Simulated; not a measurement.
Program: an electronic-structure code. Geometries: PBE0-D4/def2-TZVP. ΔE: electronic, gas phase. CBS: MP2 limit from def2 TZ/QZ plus the TZ coupled-cluster correction, frozen cores. DFT in def2-TZVPP. Each species was taken in one conformer, which may not be the lowest.

Reaction (isomerisation): `B[SiH](S)[SiH2]C` → `BC[SiH2]S[SiH3]`

```
        level  ΔE (kJ/mol)
      ωB97X-V        -97.0
       B2PLYP        -96.5
       r2SCAN        -94.5
MP2/CBS(def2)       -116.6
```

Question: What does CCSD(T)/CBS give? (An estimate is asked.)

Answer: Computed: -100.1 kJ/mol. The listed levels differ from it by 3.1, 3.6, 5.6, -16.5 kJ/mol.

Largest T1 diagnostic among the species: 0.013.

The D4 term adds −7.6 kJ/mol with B3LYP and −3.5 kJ/mol with PBE0; it sums over pairs of atoms, weighted by their polarisabilities, and B3LYP, whose exchange is more repulsive, gets the larger term. From PBE to PBE0 (25 % exact exchange), in def2-TZVPP and without D4, ΔE moves by −7.9 kJ/mol.

B3LYP here is the variant with VWN-RPA as its local correlation; programs differ in this.

CCSD(T)/CBS has its own doubt, a few kJ/mol and more with outer-core shells, so smaller differences from it don't rank the levels.

Wall times of runs on species here (14 atoms): PBE0-D4/def2-TZVPP single point (2 runs), 5.5 to 6 s each; wB97X-V/def2-TZVPP single point (2 runs), 14 s each; PBE0-D4/def2-TZVP relaxation (2 runs), 64 s to 1.8 min each; CCSD(T)/def2-TZVPP single point (2 runs), 17 to 19 min each. They ran on 4 threads of Arm Neoverse V1. The hosts were shared with other jobs. The program was a development build.
